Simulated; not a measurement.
Reactions of CH8AlClSi2 (`C[SiH](Cl)[SiH2][AlH2]`).

Program: an electronic-structure code. Geometries: PBE0-D4/def2-TZVP. ΔE: electronic, gas phase. CCSD(T)/CBS is the MP2 limit (def2-TZVPP, def2-QZVPP) plus CCSD(T) − MP2 in def2-TZVPP, frozen cores. This one scheme is used for every species. For Ga outer-core shells are correlated without core-valence functions, which leaves a few kJ/mol of doubt a bond. Scalar relativity is left out up to krypton. One conformer a species, not always the lowest. Close contacts that the SMILES don't draw, and that count in the energies: Al···Cl 2.52 Å in `C[SiH](Cl)[SiH2][AlH2]`; O···B 1.68 Å in `BCO`; Cl···B 2.25 Å in `B[SiH2][SiH](C)Cl`; Cl···Al 2.53 Å in `[AlH2][SiH2][SiH2]Cl`.

```
                                                                                 reaction  MP2/CBS(def2) (kcal/mol)  CCSD/CBS(def2) (kcal/mol)  CCSD(T)/CBS(def2) (kcal/mol)
                       `C[SiH](Cl)[SiH2][AlH2]` + `BCO` → `BCO[SiH2][AlH2]` + `C[SiH2]Cl`                      -7.9                      -11.3                          -8.2
                          `C[SiH](Cl)[SiH2][AlH2]` + BH₃ → `B[SiH2][SiH](C)Cl` + `[AlH3]`                      13.2                       14.3                          13.7
                `C[SiH](Cl)[SiH2][AlH2]` + `O=C=NP` → `C[SiH](Cl)N=C=O` + `[AlH2][SiH2]P`                     -25.3                      -25.8                         -24.5
                             `C[SiH](Cl)[SiH2][AlH2]` + H₂ → `[AlH2][SiH3]` + `C[SiH2]Cl`                       5.0                        1.0                           3.7
                                   `C[SiH](Cl)[SiH2][AlH2]` → `[AlH2][SiH2]Cl` + `C[SiH]`                      71.7                       65.1                          67.5
                           `C[SiH](Cl)[SiH2][AlH2]` + H₂O → `O[SiH2][AlH2]` + `C[SiH2]Cl`                      -8.6                      -10.6                          -8.3
                          `C[SiH](Cl)[SiH2][AlH2]` + H₂O → `C[SiH](O)Cl` + `[AlH2][SiH3]`                     -16.7                      -18.5                         -16.5
                             `C[SiH](Cl)[SiH2][AlH2]` + H₂ → `[AlH2][SiH2][SiH2]Cl` + CH₄                      -2.4                       -5.1                          -4.0
                           `C[SiH](Cl)[SiH2][AlH2]` + H₂S → `[AlH2][SiH2]S` + `C[SiH2]Cl`                      -6.0                       -6.4                          -4.8
`C[SiH](Cl)[SiH2][AlH2]` + `[CH3][GaH][NH2]` → `C[NH][GaH][CH3]` + `[AlH2][SiH2][SiH2]Cl`                      23.5                       21.9                          22.0
```

Largest T1 diagnostic: 0.017, for `O=C=NP`.

Wall-clock times of runs on species here (2 to 13 atoms): PBE0-D4/def2-TZVPP single point (23 runs), 0.05 to 5.5 s each on 2 to 4 threads; CCSD(T)/def2-QZVPP single point (8 runs), 0.15 s to 3.9 min each on 2 threads, plus one NVIDIA H100 GPU for one of the runs; MP2/def2-QZVPP single point (15 runs), 9.5 to 37 s each on 2 to 4 threads; PBE0-D4/def2-TZVP relaxation (23 runs), 0.15 to 76 s each on 2 to 4 threads; CCSD(T)/def2-TZVPP single point (23 runs), 0.1 s to 6.7 min each on 2 to 4 threads; PBE0-D4/def2-TZVP vibrational analysis (20 runs), 0.15 s to 3.6 min each on 2 to 4 threads. They ran on various AMD EPYC, Arm Neoverse and Intel Xeon processors (where recorded). Some hosts and some GPUs were shared, so the times are rough. The program was a development build.
